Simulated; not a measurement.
Tb3+, 62 electrons, occupied as [Kr] 4d10 4f8 5s2 5p5 6p1 (not the ground configuration).

Method: scalar-relativistic Kohn-Sham, B86b exchange with PBE correlation, spin-polarised, spherical densities, point nucleus; open shells are filled with parallel spins first (spin-orbit coupling, left out, can overturn this in heavy ions); computed with a radial shooting solver on a logarithmic mesh with Libxc functionals.

Energy parts (hartree):
total: -11707.3490
kinetic: 12602.2501
electron-nucleus: -28524.9230
Hartree: 4471.2103
exchange-correlation: -255.8864

Orbitals (lengths in bohr, moments of r in powers of bohr):
orbital,occ.,eigenvalue (hartree),<r^4>
1s up,1,-1907.512,1.062e-06
1s down,1,-1907.509,1.062e-06
2s up,1,-317.3972,0.0001681
2s down,1,-317.3939,0.0001680
2p up,3,-282.1678,0.0001261
2p down,3,-282.1640,0.0001261
3s up,1,-71.56861,0.006471
3s down,1,-71.47900,0.006449
3p up,3,-60.70597,0.006800
3p down,3,-60.61633,0.006772
3d up,5,-46.55149,0.005407
3d down,5,-46.48241,0.005375
4s up,1,-15.41466,0.1585
4s down,1,-15.21052,0.1586
4p up,3,-11.83483,0.2081
4p down,3,-11.63251,0.2084
4d up,5,-6.92199,0.3257
4d down,5,-6.72089,0.3280
5s up,1,-3.09841,4.875
5s down,1,-2.95949,5.137
5p up,3,-2.19652,8.720
5p down,2,-2.08018,9.347
4f up,7,-1.58368,1.663
4f down,1,-1.39293,1.973
6p up,1,-0.75088,249.5

The highest occupied level is 6p up at -20.433 eV. Spin moment in Bohr magnetons: 8. The density falls to 0.001 e/bohr^3 at r = 4.34 bohr. Summed over all electrons, <r^2> = 44.53 bohr^2, which gives a Langevin (diamagnetic) susceptibility term of -35.3 x 10^-6 cm^3/mol.

Time and hardware: the calculation behind this took 0.37 s (wall time) on one thread (processor not recorded).
